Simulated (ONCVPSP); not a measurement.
# Pm (Z = 61) ONCV: all-electron and pseudo phase curves

- Element: promethium
- Generator: ONCVPSP 4.0.1
- Type: optimised norm-conserving Vanderbilt (ONCV)
- Functional: LDA (Perdew-Wang 92)
- Relativity: scalar-relativistic
- Frozen core: [Kr] 4d10
- Valence charge: 15
- Reference configuration: 4f5 5s2 5p6 6s2
- Partial waves: 5s+6s: rc 2.30 bohr, ncon 4, nbas 7, qcut 5 1/bohr, 2 projectors; 5p: rc 2.80 bohr, ncon 5, nbas 10, qcut 5.8 1/bohr, 2 projectors, debl 0.8 Ha; d scattering state at 0.11 Ha: rc 2.85 bohr, ncon 3, nbas 7, qcut 3.5 1/bohr, 3 projectors, debl 3.6 Ha; 4f: rc 1.05 bohr, ncon 5, nbas 10, qcut 15.7 1/bohr, local
- Local potential: the f channel
- Core correction: Teter function, fcfact 1.75, rcfact 1.2

In the p channel the program set the typed energies aside and used -0.836, 0.250 Ha. In the d channel the program set the typed energies aside and used 0.050, 3.650, 7.250 Ha.

The phase is arctan(r·R′/R) of the radial function R(r), unwrapped; energies in Ha, scanned from -3 to 5 Ha. A pole is an energy at which the radial function vanishes at the test radius. The pseudo phase is shifted by a multiple of π to meet the all-electron one at the reference energy, and phase errors are pseudo minus all-electron; the curves can meet again beyond the range given. Levels narrower than the energy grid can be missing from the lists of poles.

Task: For each channel, where are the poles, and over which energies does the pseudopotential scatter like the atom?

Result:

| channel | radius (bohr) | reference energy (Ha) | poles, all-electron | poles, pseudo | unbroken range about the reference energy with phases within 0.05 rad | phase error 1 Ha above the reference energy (rad) |
| --- | --- | --- | --- | --- | --- | --- |
| s | 2.34 | -0.14 | -1.32, 3.46 | -1.32, 1.49, 3.68 | below 1.2 | -0.027 |
| p | 2.83 | -0.84 | -0.70, 2.32 | -0.70, 2.30 | below 3.4 | -0.000 |
| d | 2.89 | 0.05 | 0.41, 3.34 | 0.41, 3.33, 4.24 | below 1.1 | -0.043 |
| f | 1.06 | -0.09 | 1.92 | 2.10 | below 3.3 | +0.007 |

Note: ghosts flagged at negative energy: s at -626.1 eV, p at -302.2 eV; GHOST(+) flagged for s at 41.6 eV, d at 115.3 eV. A true bound ghost makes a file unfit for plane-wave use.

Phases in the s channel:

```csv
E (Ha),all-electron,pseudo
-2.98,1.283,1.283
-2.76,1.252,1.251
-2.54,1.205,1.205
-2.32,1.126,1.126
-2.10,0.958,0.958
-1.88,0.373,0.373
-1.66,-1.030,-1.030
-1.44,-1.474,-1.474
-1.22,-1.626,-1.626
-1.00,-1.714,-1.714
-0.78,-1.783,-1.783
-0.56,-1.851,-1.851
-0.34,-1.931,-1.931
-0.12,-2.038,-2.038
0.10,-2.201,-2.201
0.32,-2.483,-2.485
0.54,-2.976,-2.985
0.76,-3.580,-3.603
0.98,-4.000,-4.031
1.20,-4.232,-4.279
1.42,-4.368,-4.494
1.64,-4.455,-7.458
1.86,-4.516,-7.612
2.08,-4.561,-7.674
2.30,-4.596,-7.716
2.52,-4.625,-7.748
2.74,-4.650,-7.774
2.96,-4.671,-7.796
3.18,-4.690,-7.816
3.40,-4.708,-7.833
3.62,-4.725,-7.849
3.84,-4.742,-7.865
4.06,-4.758,-7.880
4.28,-4.776,-7.895
4.50,-4.795,-7.911
4.72,-4.817,-7.927
4.94,-4.842,-7.946
```

The ONCVPSP run behind this took 6.8 s of wall time on one thread (processor not recorded).
